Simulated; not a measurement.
Relaxation of CHCl (multiplicity 1; pre-relaxed with r2SCANh/def2-TZVP). Method: frozen-core CCSD(T)/def2-TZVP, restricted as run.

Input:
```yaml
crystal:
  periodic: [false, false, false]
  atoms:
    - { symbol: Cl, position_ang: [1.277937, -0.142756, -0.0119] }
    - { symbol: C, position_ang: [-0.276281, 0.484277, 0.019637] }
    - { symbol: H, position_ang: [-1.001657, -0.341521, -0.007637] }
basis:
  gaussian: { orbitals: def2-TZVP }
correlation:
  method: ccsd_t
scf:
  omitted_lower_state_checks: [cluster_reference, increment]
magnetization:
  spin_polarized: false
relax:
  f_tol: 0.004
  max_steps: 150
  escape_saddle: false
```

Output:

```
[...]
6 core orbitals not correlated
reference -13547.10929965 eV, -497.8470842017 hartree; 6, 6 occupied and 62, 62 virtual orbitals, 516 factors
densities: 0.20 GiB planned
second order -8.71326682 eV of doubles, -0.00000000 eV of singles
coupled cluster: 0.15 GiB planned
cycle   1  -9.25121706 eV  change   -5.4e-1 eV  update   8.4e-2  0.04 s
cycle   2  -9.53317707 eV  change   -2.8e-1 eV  update   3.0e-2  0.04 s
cycle   3  -9.63113643 eV  change   -9.8e-2 eV  update   2.1e-2  0.03 s
cycle   4  -9.62514619 eV  change    6.0e-3 eV  update   8.0e-3  0.04 s
cycle   5  -9.62556084 eV  change   -4.1e-4 eV  update   2.8e-3  0.04 s
cycle   6  -9.62610121 eV  change   -5.4e-4 eV  update   9.3e-4  0.03 s
cycle   7  -9.62606953 eV  change    3.2e-5 eV  update   2.8e-4  0.03 s
cycle   8  -9.62615524 eV  change   -8.6e-5 eV  update   1.1e-4  0.03 s
cycle   9  -9.62614049 eV  change    1.5e-5 eV  update   4.1e-5  0.03 s
cycle  10  -9.62614396 eV  change   -3.5e-6 eV  update   1.7e-5  0.03 s
cycle  11  -9.62615266 eV  change   -8.7e-6 eV  update   7.0e-6  0.03 s
cycle  12  -9.62615424 eV  change   -1.6e-6 eV  update   2.7e-6  0.03 s
perturbative tasks: 0 of 480
perturbative tasks: 64 of 480
perturbative tasks: 128 of 480
perturbative tasks: 192 of 480
perturbative tasks: 256 of 480
perturbative tasks: 320 of 480
perturbative tasks: 384 of 480
perturbative tasks: 448 of 480
perturbative correction -0.45285915 eV, -0.0166422668 hartree
the calculation of the forces begins
relax step   4: F+E_penalty+E_count = -13557.18831304 eV  Δ(F+E_penalty+E_count) = -4.010e-4 eV  max|allowed force component| = 1.152e-2 eV/Å  Δτ_max = 0.0039 Å  (37 SCF iters, accepted)
these checks for a lower state are left out or cut short: starts, cluster_reference, orbital_swaps, neighbouring_geometries, increment
integrals: 0.04 GiB planned
516 factors; integrals over basis functions are off by at most 2.6e-4 eV
mean field: 0.10 GiB planned
mean field -13547.10915741 eV, -497.8470789746 hartree, gradient 2.0e-6 eV, S^2 0.000000; 0 other end points of the search recorded, 0 dependent functions left out; unrestricted orbitals would lower it
6 core orbitals not correlated
reference -13547.10915741 eV, -497.8470789746 hartree; 6, 6 occupied and 62, 62 virtual orbitals, 516 factors
densities: 0.20 GiB planned
second order -8.71354516 eV of doubles, -0.00000000 eV of singles
coupled cluster: 0.15 GiB planned
cycle   1  -9.25141681 eV  change   -5.4e-1 eV  update   8.4e-2  0.04 s
cycle   2  -9.53337322 eV  change   -2.8e-1 eV  update   3.0e-2  0.03 s
cycle   3  -9.63130232 eV  change   -9.8e-2 eV  update   2.1e-2  0.04 s
cycle   4  -9.62530598 eV  change    6.0e-3 eV  update   8.0e-3  0.03 s
cycle   5  -9.62571761 eV  change   -4.1e-4 eV  update   2.8e-3  0.04 s
cycle   6  -9.62625486 eV  change   -5.4e-4 eV  update   9.3e-4  0.03 s
cycle   7  -9.62622381 eV  change    3.1e-5 eV  update   2.8e-4  0.03 s
cycle   8  -9.62630928 eV  change   -8.5e-5 eV  update   1.1e-4  0.03 s
cycle   9  -9.62629371 eV  change    1.6e-5 eV  update   4.1e-5  0.04 s
cycle  10  -9.62629794 eV  change   -4.2e-6 eV  update   1.7e-5  0.03 s
cycle  11  -9.62630661 eV  change   -8.7e-6 eV  update   7.0e-6  0.03 s
cycle  12  -9.62630806 eV  change   -1.4e-6 eV  update   2.6e-6  0.04 s
perturbative tasks: 0 of 480
perturbative tasks: 64 of 480
perturbative tasks: 128 of 480
perturbative tasks: 192 of 480
perturbative tasks: 256 of 480
perturbative tasks: 320 of 480
perturbative tasks: 384 of 480
perturbative tasks: 448 of 480
perturbative correction -0.45285380 eV, -0.0166420701 hartree
the calculation of the forces begins
relax step   5: F+E_penalty+E_count = -13557.18831927 eV  Δ(F+E_penalty+E_count) = -6.233e-6 eV  max|allowed force component| = 4.149e-3 eV/Å  Δτ_max = 0.0007 Å  (26 SCF iters, accepted)
these checks for a lower state are left out or cut short: starts, cluster_reference, orbital_swaps, neighbouring_geometries, increment
integrals: 0.04 GiB planned
516 factors; integrals over basis functions are off by at most 2.6e-4 eV
mean field: 0.10 GiB planned
mean field -13547.10925862 eV, -497.8470826938 hartree, gradient 2.5e-6 eV, S^2 0.000000; 0 other end points of the search recorded, 0 dependent functions left out; unrestricted orbitals would lower it
6 core orbitals not correlated
reference -13547.10925862 eV, -497.8470826938 hartree; 6, 6 occupied and 62, 62 virtual orbitals, 516 factors
densities: 0.20 GiB planned
second order -8.71349570 eV of doubles, -0.00000000 eV of singles
coupled cluster: 0.15 GiB planned
cycle   1  -9.25136327 eV  change   -5.4e-1 eV  update   8.4e-2  0.04 s
cycle   2  -9.53330616 eV  change   -2.8e-1 eV  update   3.0e-2  0.03 s
cycle   3  -9.63122085 eV  change   -9.8e-2 eV  update   2.1e-2  0.04 s
cycle   4  -9.62522301 eV  change    6.0e-3 eV  update   8.0e-3  0.03 s
cycle   5  -9.62563556 eV  change   -4.1e-4 eV  update   2.8e-3  0.03 s
cycle   6  -9.62617262 eV  change   -5.4e-4 eV  update   9.3e-4  0.04 s
cycle   7  -9.62614169 eV  change    3.1e-5 eV  update   2.8e-4  0.03 s
cycle   8  -9.62622772 eV  change   -8.6e-5 eV  update   1.1e-4  0.04 s
cycle   9  -9.62621200 eV  change    1.6e-5 eV  update   4.1e-5  0.03 s
cycle  10  -9.62621610 eV  change   -4.1e-6 eV  update   1.7e-5  0.04 s
cycle  11  -9.62622483 eV  change   -8.7e-6 eV  update   7.0e-6  0.03 s
cycle  12  -9.62622589 eV  change   -1.1e-6 eV  update   2.6e-6  0.04 s
perturbative tasks: 0 of 480
perturbative tasks: 64 of 480
perturbative tasks: 128 of 480
perturbative tasks: 192 of 480
perturbative tasks: 256 of 480
perturbative tasks: 320 of 480
perturbative tasks: 384 of 480
perturbative tasks: 448 of 480
perturbative correction -0.45283496 eV, -0.0166413777 hartree
the calculation of the forces begins
relax step   6: F+E_penalty+E_count = -13557.18831947 eV  Δ(F+E_penalty+E_count) = -1.966e-7 eV  max|allowed force component| = 4.651e-4 eV/Å  Δτ_max = 0.0001 Å  (23 SCF iters, accepted)
these checks for a lower state are left out or cut short: cluster_reference, increment
integrals: 0.04 GiB planned
516 factors; integrals over basis functions are off by at most 2.6e-4 eV
mean field: 0.10 GiB planned
mean field evaluation 64: about -13546.5131 eV, gradient 1.1e1 eV
mean field -13547.10925862 eV, -497.8470826938 hartree, gradient 2.5e-6 eV, S^2 0.000000; 1 other end points of the search recorded, 0 dependent functions left out; unrestricted orbitals would lower it
6 core orbitals not correlated
reference -13547.10925862 eV, -497.8470826938 hartree; 6, 6 occupied and 62, 62 virtual orbitals, 516 factors
densities: 0.20 GiB planned
second order -8.71349570 eV of doubles, -0.00000000 eV of singles
coupled cluster: 0.15 GiB planned
cycle   1  -9.25136327 eV  change   -5.4e-1 eV  update   8.4e-2  0.04 s
cycle   2  -9.53330616 eV  change   -2.8e-1 eV  update   3.0e-2  0.04 s
cycle   3  -9.63122085 eV  change   -9.8e-2 eV  update   2.1e-2  0.03 s
cycle   4  -9.62522301 eV  change    6.0e-3 eV  update   8.0e-3  0.03 s
cycle   5  -9.62563556 eV  change   -4.1e-4 eV  update   2.8e-3  0.03 s
cycle   6  -9.62617262 eV  change   -5.4e-4 eV  update   9.3e-4  0.03 s
cycle   7  -9.62614169 eV  change    3.1e-5 eV  update   2.8e-4  0.04 s
cycle   8  -9.62622772 eV  change   -8.6e-5 eV  update   1.1e-4  0.04 s
cycle   9  -9.62621198 eV  change    1.6e-5 eV  update   4.1e-5  0.03 s
cycle  10  -9.62621610 eV  change   -4.1e-6 eV  update   1.7e-5  0.03 s
cycle  11  -9.62622485 eV  change   -8.7e-6 eV  update   7.0e-6  0.04 s
cycle  12  -9.62622589 eV  change   -1.0e-6 eV  update   2.6e-6  0.03 s
perturbative tasks: 0 of 480
perturbative tasks: 64 of 480
perturbative tasks: 128 of 480
perturbative tasks: 192 of 480
perturbative tasks: 256 of 480
perturbative tasks: 320 of 480
perturbative tasks: 384 of 480
perturbative tasks: 448 of 480
perturbative correction -0.45283495 eV, -0.0166413776 hartree
the calculation of the forces begins
Total energy: -13557.18831946 eV, -498.2174813480 hartree
Atom 0 at     1.253869    -0.166356    -0.012662 Å, force     0.000017    -0.000014    -0.000001 eV/Å
Atom 1 at    -0.295354     0.529579     0.021436 Å, force    -0.000372    -0.000451    -0.000015 eV/Å
Atom 2 at    -0.958516    -0.363223    -0.008674 Å, force     0.000355     0.000465     0.000016 eV/Å
Dipole moment:     0.007100    -0.327153    -0.012320 e Å
Checks for a lower state left out: cluster_reference, increment
```

Vibrations at the relaxed geometry, end of the output:

```
cycle   9  -9.62666250 eV  change    1.5e-5 eV  update   4.1e-5  0.07 s
cycle  10  -9.62666622 eV  change   -3.7e-6 eV  update   1.7e-5  0.06 s
cycle  11  -9.62667468 eV  change   -8.5e-6 eV  update   7.0e-6  0.07 s
cycle  12  -9.62667612 eV  change   -1.4e-6 eV  update   2.7e-6  0.05 s
perturbative tasks: 0 of 480
perturbative tasks: 64 of 480
perturbative tasks: 128 of 480
perturbative tasks: 192 of 480
perturbative tasks: 256 of 480
perturbative tasks: 320 of 480
perturbative tasks: 384 of 480
perturbative tasks: 448 of 480
perturbative correction -0.45290639 eV, -0.0166440027 hartree
the calculation of the forces begins
Total energy: -13557.18831779 eV, -498.2174812865 hartree
Atom 0 at     1.253869    -0.166356    -0.012662 Å, force     0.000014    -0.000013    -0.000001 eV/Å
Atom 1 at    -0.295354     0.529578     0.021436 Å, force    -0.000372    -0.000454    -0.000015 eV/Å
Atom 2 at    -0.958516    -0.363223    -0.008674 Å, force     0.000357     0.000468     0.000016 eV/Å
Dipole moment:     0.007100    -0.327154    -0.012320 e Å
Vibrations: 817.48 1226.27 2908.64 cm⁻¹, zero-point energy 0.307009 eV
Checks for a lower state left out: cluster_reference, increment
```

Outcome: the intended bonds are there; minimum. The log notes that the restricted HF determinant, a minimum among restricted ones, is lowered by spin polarisation, as is common in HF with low-lying triplets, stretched bonds or diradicals. No other multiplicity that converged ends lower. Bonds are judged by distance (1.2 times the sum of covalent radii, 1.32 for bridging hydrogen, 1.5 where pieces are held stiffly; atoms across a flat four-ring of two O, N, S or halogen bridges, and doubly bridged s-block atoms, are not joined).
